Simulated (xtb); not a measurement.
A geometry relaxed with GFN2-xTB (xtb 6.7.1), charge 0, multiplicity 1:

```xyz
7

B     -1.3320    -0.1070    -0.1105
C      0.0538     0.0054     0.0045
N      1.3282     0.1064     0.1100
H     -1.9542    -0.4877     0.8065
H     -1.8475     0.1831    -1.1217
H      1.7891     0.9573     0.4303
H      1.9626    -0.6575    -0.1190
```

Task: Write the SMILES and the bond lengths and angles.

Result: `B[C]N`
Bond lengths (Å): B1–C2 1.395, B1–H4 1.172, B1–H5 1.172, C2–N3 1.283, N3–H6 1.019, N3–H7 1.019. Bond angles (°): C2–B1–H4 119.3, C2–B1–H5 119.2, H4–B1–H5 121.5, B1–C2–N3 179.9, C2–N3–H6 122.7, C2–N3–H7 122.7, H6–N3–H7 114.5.
